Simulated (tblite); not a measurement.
Species: C11H6S3.
Structure used (GFN2-xTB), in Å, numbered top down from 1:
```
atom  x, y, z in Å
C1    -3.647   -4.014   -1.530
C2    -3.027   -3.080   -1.094
C3    -2.298   -2.000   -0.593
C4    -2.710   -1.067    0.329
C5    -1.732   -0.112    0.614
C6    -0.561   -0.302   -0.087
C7     0.626    0.477   -0.039
C8     1.799    0.277   -0.749
C9     2.777    1.221   -0.475
C10    2.384    2.173    0.453
C11    3.116    3.262    0.959
S12    4.652    3.620    0.515
S13    0.747    1.868    0.989
S14   -0.671   -1.697   -1.124
H15   -4.200   -4.824   -1.901
H16   -3.688   -1.086    0.775
H17   -1.863    0.699    1.308
H18    1.918   -0.538   -1.442
H19    3.754    1.237   -0.924
H20    2.619    3.896    1.686
```

Computed with GFN2-xTB (tblite): harmonic, unscaled wavenumbers at the GFN2-xTB geometry, gas phase. Against measured fundamentals such values can be off by several per cent, at times by over 20. One conformer, not necessarily the lowest.

**Question.** How many normal modes are there?

**Answer.** 20 atoms, non-linear: 3N − 6 = 54.

**Question.** What is the point group of the computed structure, and how do the modes divide by symmetry?

**Answer.** Cs. The vibrations span 37 a′ + 17 a″.

**Question.** How many distinct wavenumbers does the calculation give?

**Answer.** 54: Cs has no degenerate species.

**Question.** How many fundamentals are allowed in the infrared by symmetry?

**Answer.** 54 of 54: in Cs every mode is allowed. All fundamentals are allowed in the Raman spectrum.

**Question.** What thermal excitation has the softest real mode at 77 K?

**Answer.** θ = hcν̃/k = 50 K for 34.6 cm⁻¹, so N1/N0 = 0.52 and ⟨v⟩ = 1/(exp(θ/T) − 1) = 1.1.

Time and hardware: the GFN2-xTB harmonic vibrations run behind this (20 atoms in its input) took 2 s of wall time on 2 threads of Arm Neoverse N1, with a peak memory of 0.18 GiB. The host was shared with other jobs.
